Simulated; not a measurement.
1-ethyl-3-methylimidazolium tris(triflyl)methide (C₁₀H₁₁F₉N₂O₆S₃) was relaxed with r2SCAN-D4 (def2-SVP) in these states: charge -1 doublet, neutral singlet. The geometries follow in no particular order.

Single mean-field runs in def2-SVP are fitted with def2-universal-jkfit.

A:

Cartesian coordinates in Å:
```
C 1.727 -4.228 -1.379
C 0.855 -2.984 -1.383
N 0.152 -2.784 -0.109
C -1.129 -3.193 0.188
C -1.408 -2.745 1.450
N -0.289 -2.082 1.901
C -0.236 -1.220 3.077
C 0.635 -2.104 0.937
H 2.221 -4.331 -2.357
H 1.136 -5.138 -1.196
H 2.512 -4.162 -0.610
H 1.433 -2.065 -1.562
H 0.077 -3.032 -2.159
H -1.733 -3.753 -0.521
H -2.311 -2.820 2.050
H -0.590 -0.214 2.797
H 0.802 -1.153 3.428
H -0.860 -1.657 3.867
H 1.582 -1.569 0.953
O -0.533 4.241 1.382
S -0.730 2.797 1.250
O -0.329 1.885 2.329
C -0.071 2.353 -0.282
S 0.030 0.699 -0.662
O -0.965 0.025 0.206
O 1.383 0.115 -0.764
C -0.688 0.430 -2.404
F -1.504 1.404 -2.756
F -1.388 -0.720 -2.328
F 0.262 0.263 -3.305
S 0.670 3.511 -1.329
O -0.131 4.708 -1.542
O 1.183 2.705 -2.448
C 2.222 4.108 -0.414
F 2.589 3.221 0.510
F 2.002 5.278 0.161
F 3.200 4.232 -1.307
C -2.610 2.535 1.101
F -3.218 3.609 1.590
F -2.970 2.366 -0.166
F -2.982 1.469 1.806
```

B:

```xyz
41

C     2.879   -0.640   -3.768
C     1.683   -0.263   -2.892
N     1.361   -1.252   -1.898
C     0.551   -2.361   -2.099
C     0.684   -3.189   -1.030
N     1.646   -2.663   -0.176
C     1.651   -2.867    1.249
C     2.175   -1.476   -0.751
H     3.128    0.171   -4.473
H     2.670   -1.554   -4.348
H     3.755   -0.838   -3.130
H     1.872    0.688   -2.365
H     0.782   -0.099   -3.509
H    -0.085   -2.451   -2.978
H     0.151   -4.107   -0.789
H     0.989   -2.149    1.772
H     2.678   -2.753    1.637
H     1.314   -3.891    1.475
H     2.291   -0.616   -0.070
O    -2.481    1.463    3.817
S    -1.737    0.607    2.891
O    -0.617   -0.206    3.370
C    -1.346    1.542    1.485
S    -0.478    0.757    0.215
O    -0.569   -0.682    0.507
O     0.793    1.394   -0.139
C    -1.555    0.971   -1.351
F    -2.774    1.420   -1.068
F    -1.678   -0.225   -1.934
F    -0.967    1.794   -2.212
S    -1.613    3.233    1.376
O    -2.846    3.694    2.009
O    -1.262    3.626    0.003
C    -0.254    3.992    2.414
F     0.940    3.662    1.931
F    -0.337    3.576    3.678
F    -0.376    5.323    2.392
C    -3.012   -0.678    2.283
F    -4.045   -0.663    3.132
F    -3.469   -0.391    1.065
F    -2.491   -1.897    2.280
```

Q: Judge from the bond lengths which geometry belongs to which state (an estimate).

A: A is the neutral singlet (N3–C8 1.339 Å, N6–C8 1.336 Å, C2–N3 1.469 Å); B is the charge -1 doublet (N3–C8 1.424 Å, N6–C8 1.420 Å, C2–N3 1.439 Å).

At r2SCAN-D4/def2-SVP the highest occupied level of the relaxed charge -1 doublet lies above zero (up to 0.90 eV). By energy differences its removal costs 0.65 eV (each at its own geometry, to the charge 0 singlet, at PBE0-D4/def2-SVP).

Timing: of two timed runs behind this (r2SCAN-D4/def2-SVP relaxation; inputs of 41 atoms), the shorter took 98 s of wall time and the longer 3.3 min, on one NVIDIA H100 GPU, with 2 threads of AMD EPYC 7R13. Launch command: `dft run in.yaml --threads 2 --pin off --events-out ev --progress --plain --max-ram 32768MiB --backend cuda --devices 0, --max-vram 18GiB`. The hosts and some GPUs were shared, and the program was a development build.
